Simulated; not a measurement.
Results of a calculation; reference values are marked as such.
Ionisation ladder of xenon, from Xe to Xe21+. Each ion is in the ground configuration listed by NIST, and IE = E(next ion) - E(this ion). Level of theory: scalar-relativistic Kohn-Sham, exchange-only LDA, spin-polarised, spherical densities, point nucleus; open shells are filled with parallel spins first (spin-orbit coupling, left out, can overturn this in heavy ions) (a radial shooting solver on a logarithmic mesh with Libxc functionals).

[
 {"species": "Xe", "configuration": "[Xe]", "E (hartree)": "-7436.16216", "IE, Delta-SCF (eV)": "11.240", "<r> HOMO (bohr)": "2.34", "IE, NIST (eV)": "12.130", "kind": "exp.", "error (eV)": "-0.890"},
 {"species": "Xe+", "configuration": "[Kr] 4d10 5s2 5p5", "E (hartree)": "-7435.74909", "IE, Delta-SCF (eV)": "19.884", "<r> HOMO (bohr)": "2.21", "IE, NIST (eV)": "20.975", "kind": "semi-emp.", "error (eV)": "-1.091"},
 {"species": "Xe2+", "configuration": "[Kr] 4d10 5s2 5p4", "E (hartree)": "-7435.01837", "IE, Delta-SCF (eV)": "29.058", "<r> HOMO (bohr)": "2.11", "IE, NIST (eV)": "31.05", "kind": "semi-emp.", "error (eV)": "-1.992"},
 {"species": "Xe3+", "configuration": "[Kr] 4d10 5s2 5p3", "E (hartree)": "-7433.95052", "IE, Delta-SCF (eV)": "42.381", "<r> HOMO (bohr)": "2.01", "IE, NIST (eV)": "42.2", "kind": "exp.", "error (eV)": "+0.181"},
 {"species": "Xe4+", "configuration": "[Kr] 4d10 5s2 5p2", "E (hartree)": "-7432.39303", "IE, Delta-SCF (eV)": "53.264", "<r> HOMO (bohr)": "1.94", "IE, NIST (eV)": "54.1", "kind": "semi-emp.", "error (eV)": "-0.836"},
 {"species": "Xe5+", "configuration": "[Kr] 4d10 5s2 5p1", "E (hartree)": "-7430.43560", "IE, Delta-SCF (eV)": "64.408", "<r> HOMO (bohr)": "1.88", "IE, NIST (eV)": "66.70", "kind": "exp.", "error (eV)": "-2.295"},
 {"species": "Xe6+", "configuration": "[Kr] 4d10 5s2", "E (hartree)": "-7428.06865", "IE, Delta-SCF (eV)": "91.406", "<r> HOMO (bohr)": "1.64", "IE, NIST (eV)": "91.6", "kind": "semi-emp.", "error (eV)": "-0.194"},
 {"species": "Xe7+", "configuration": "[Kr] 4d10 5s1", "E (hartree)": "-7424.70953", "IE, Delta-SCF (eV)": "106.17", "<r> HOMO (bohr)": "1.60", "IE, NIST (eV)": "105.98", "kind": "exp.", "error (eV)": "+0.2"},
 {"species": "Xe8+", "configuration": "[Kr] 4d10", "E (hartree)": "-7420.80798", "IE, Delta-SCF (eV)": "177.85", "<r> HOMO (bohr)": "0.853", "IE, NIST (eV)": "179.8", "kind": "exp.", "error (eV)": "-2.0"},
 {"species": "Xe9+", "configuration": "[Kr] 4d9", "E (hartree)": "-7414.27229", "IE, Delta-SCF (eV)": "202.36", "<r> HOMO (bohr)": "0.835", "IE, NIST (eV)": "202", "kind": "theory", "error (eV)": "+0.4"},
 {"species": "Xe10+", "configuration": "[Kr] 4d8", "E (hartree)": "-7406.83578", "IE, Delta-SCF (eV)": "227.57", "<r> HOMO (bohr)": "0.819", "IE, NIST (eV)": "229.0", "kind": "semi-emp.", "error (eV)": "-1.5"},
 {"species": "Xe11+", "configuration": "[Kr] 4d7", "E (hartree)": "-7398.47290", "IE, Delta-SCF (eV)": "253.41", "<r> HOMO (bohr)": "0.804", "IE, NIST (eV)": "255", "kind": "theory", "error (eV)": "-1.6"},
 {"species": "Xe12+", "configuration": "[Kr] 4d6", "E (hartree)": "-7389.16032", "IE, Delta-SCF (eV)": "279.81", "<r> HOMO (bohr)": "0.790", "IE, NIST (eV)": "281", "kind": "theory", "error (eV)": "-1.2"},
 {"species": "Xe13+", "configuration": "[Kr] 4d5", "E (hartree)": "-7378.87738", "IE, Delta-SCF (eV)": "314.83", "<r> HOMO (bohr)": "0.774", "IE, NIST (eV)": "314", "kind": "theory", "error (eV)": "+0.8"},
 {"species": "Xe14+", "configuration": "[Kr] 4d4", "E (hartree)": "-7367.30754", "IE, Delta-SCF (eV)": "343.31", "<r> HOMO (bohr)": "0.762", "IE, NIST (eV)": "343", "kind": "theory", "error (eV)": "+0.3"},
 {"species": "Xe15+", "configuration": "[Kr] 4d3", "E (hartree)": "-7354.69126", "IE, Delta-SCF (eV)": "372.37", "<r> HOMO (bohr)": "0.750", "IE, NIST (eV)": "374", "kind": "theory", "error (eV)": "-1.6"},
 {"species": "Xe16+", "configuration": "[Kr] 4d2", "E (hartree)": "-7341.00690", "IE, Delta-SCF (eV)": "401.98", "<r> HOMO (bohr)": "0.738", "IE, NIST (eV)": "404", "kind": "theory", "error (eV)": "-2.0"},
 {"species": "Xe17+", "configuration": "[Kr] 4d1", "E (hartree)": "-7326.23437", "IE, Delta-SCF (eV)": "432.08", "<r> HOMO (bohr)": "0.727", "IE, NIST (eV)": "434", "kind": "theory", "error (eV)": "-1.9"},
 {"species": "Xe18+", "configuration": "[Kr]", "E (hartree)": "-7310.35562", "IE, Delta-SCF (eV)": "553.70", "<r> HOMO (bohr)": "0.687", "IE, NIST (eV)": "549", "kind": "theory", "error (eV)": "+4.7"},
 {"species": "Xe19+", "configuration": "[Ar] 3d10 4s2 4p5", "E (hartree)": "-7290.00762", "IE, Delta-SCF (eV)": "585.48", "<r> HOMO (bohr)": "0.680", "IE, NIST (eV)": "582", "kind": "theory", "error (eV)": "+3.5"},
 {"species": "Xe20+", "configuration": "[Ar] 3d10 4s2 4p4", "E (hartree)": "-7268.49180", "IE, Delta-SCF (eV)": "617.04", "<r> HOMO (bohr)": "0.673", "IE, NIST (eV)": "616", "kind": "theory", "error (eV)": "+1.0"},
 {"species": "Xe21+", "configuration": "[Ar] 3d10 4s2 4p3", "E (hartree)": "-7245.81592", "IE, Delta-SCF (eV)": "658.56", "<r> HOMO (bohr)": "0.666", "IE, NIST (eV)": "650", "kind": "theory", "error (eV)": "+8.6"}
]

Reference values: NIST Atomic Spectra Database (exp. = measured, semi-emp. = semi-empirical, theory = theoretical value adopted there). Errors are taken from the NIST values before rounding. The ionisation energy per charge of the ion left behind rises most, in proportion, at Xe8+ ([Kr] 4d10), from 13.271 to 19.761 eV. Against the entries that are not theoretical the mean signed error is -2.5 % and the largest -7.3 %. Open shells are spherical and high-spin; term and fine-structure splittings are not resolved. Spin-orbit splitting is averaged out at the scalar-relativistic level.

Time and hardware: 23 timed runs behind this took 0.18 to 0.29 s of wall time each (median 0.24 s), on one thread (processor not recorded).
